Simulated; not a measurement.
Basis sets compared for BeEt2(NCMe)2 (C₈H₁₆BeN₂). Charge 0, multiplicity 1. Geometry PBE-D4/def2-SVP. The program on 6 threads of Intel Xeon on a shared host; times are rough, and most runs start from earlier orbitals.

```xyz
27

Be   -0.2957   -0.4336   -0.3748
C    -0.9428   -1.9183    0.3812
C    -0.7604   -2.0802    1.8929
H    -0.4815   -2.7844   -0.1506
H    -2.0276   -1.9701    0.1231
H    -1.1811   -3.0250    2.3131
H     0.3148   -2.0649    2.1844
H    -1.2408   -1.2498    2.4593
C    -0.4315   -0.0983   -2.1252
C     0.1697    1.2110   -2.6439
H    -1.5161   -0.1456   -2.3846
H     0.0276   -0.9636   -2.6603
H     0.0560    1.3714   -3.7427
H    -0.2884    2.1003   -2.1532
H     1.2619    1.2770   -2.4339
N     1.4071   -0.3331    0.0460
C     2.5591   -0.4873    0.1702
C     3.9883   -0.6970    0.3114
H     4.2808   -0.6800    1.3806
H     4.5543    0.0904   -0.2260
H     4.2679   -1.6826   -0.1127
N    -0.9979    0.9346    0.4747
C    -1.6956    1.7559    0.9273
C    -2.5790    2.7669    1.4788
H    -2.1034    3.7671    1.4294
H    -2.8221    2.5397    2.5364
H    -3.5237    2.7994    0.8992
```

Binding counts from free atoms (Be singlet, C triplet, H doublet, N quartet) in the same basis, without a counterpoise term.

| level | functions | energy (Eh) | HOMO (eV) | LUMO (eV) | binding per atom (eV) | wall time |
| --- | --- | --- | --- | --- | --- | --- |
| PBE-D4/def2-SVP | 229 | -437.8157 | -3.87 | -1.09 | 4.32 | 2.4 s |
| PBE0-D4/def2-SVP | 229 | -437.8664 | -4.93 | -0.12 | 4.23 | 3.9 s |

Q: Estimate the rows for PBE-D4/def2-TZVP, PBE0-D4/def2-TZVP (with forces).

A: 
| level | functions | energy (Eh) | HOMO (eV) | LUMO (eV) | binding per atom (eV) | wall time |
| --- | --- | --- | --- | --- | --- | --- |
| PBE-D4/def2-TZVP | 425 | -438.2984 | -3.96 | -1.20 | 4.28 | 5 s |
| PBE0-D4/def2-TZVP (with forces) | 425 | -438.3408 | -4.98 | -0.21 | 4.19 | 18 s |
